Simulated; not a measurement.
The calcium ion Ca7+, 13 electrons, occupied as [Ne] 3s1.5 3p1 3d0.5 (fractional occupations, a model configuration).

All-electron calculation, scalar-relativistic Kohn-Sham, MS2 meta-GGA, spin-unpolarised, spherical densities, finite nucleus; meta-GGA in the generalised Kohn-Sham scheme; Fermi nuclear charge, rms radius 3.4776 fm. Program: a radial shooting solver on a logarithmic mesh with Libxc functionals.

Energy parts (eV):
total: -18034.185
kinetic: 18164.770
electron-nucleus: -41074.939
Hartree: 5754.550
exchange-correlation: -878.566

Orbitals (lengths in bohr, moments of r in powers of bohr; r(max) is where P^2 peaks):
| orbital | occ. | eigenvalue (eV) | r(max) |
|---|---|---|---|
| 1s | 2 | -4104.688 | 0.05027 |
| 2s | 2 | -554.5230 | 0.2980 |
| 2p | 6 | -472.1351 | 0.2460 |
| 3s | 1.5 | -157.6389 | 0.9296 |
| 3p | 1 | -135.8177 | 0.9492 |
| 3d | 0.5 | -104.6302 | 0.8921 |

The highest occupied level is 3d at -104.63 eV. The electron density at the nucleus is 6198 e/bohr^3 (large components only).

The run behind this took 0.08 s on one thread (processor not recorded).
